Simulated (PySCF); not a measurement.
CH5Si, charge +1, singlet, at a GFN2-xTB geometry (a state made from the parent by changing its charge), atoms displaced at random by about 0.02 Å a coordinate. Base run: PBE0/6-31G (PySCF).

Input for PySCF:
```python
from pyscf import gto, scf, dft
from pyscf.geomopt import geometric_solver

mol = gto.Mole()
mol.atom = '''
    C    -1.17027410   -0.21334977    0.00348316
    Si    0.63013351    0.07246087    0.01803197
    H    -1.71953332    0.41846910   -0.80171985
    H    -1.49430725   -1.23829242   -0.19571338
    H    -1.64130958    0.05830754    0.89441341
    H     1.21630528    1.41096022    0.03515387
    H     1.60663576   -1.02209406   -0.03285686
'''
mol.basis = '6-31g'
mol.charge = 1
mol.verbose = 3
mol.build()

def method(m):
    mf = dft.RKS(m)
    mf.xc = 'pbe0'
    return mf

conv, mol_eq = geometric_solver.kernel(method(mol), maxsteps=100)
print('optimisation converged:', conv)
print(mol_eq.tostring(format='xyz'))
mf = method(mol_eq)
mf.kernel()
```

Each row names what was changed in the base input (with any setting that the change needs).

| change | ΔE vs base (kcal/mol) | optimiser steps | core-seconds (rough) |
|---|---|---|---|
| base | 0.000 | 6 | 10 |
| convergence_set = GAU_VERYTIGHT | -0.001 | 39 | 50 |
| convergence_set = TURBOMOLE | 0.000 | 7 | 10 |
| coordsys = dlc | 0.000 | 6 | 10 |
| convergence_set = GAU_LOOSE | 0.000 | 6 | 10 |
| coordsys = hdlc | 0.000 | 8 | 10 |
| trust = 0.5 | 0.000 | 6 | 10 |
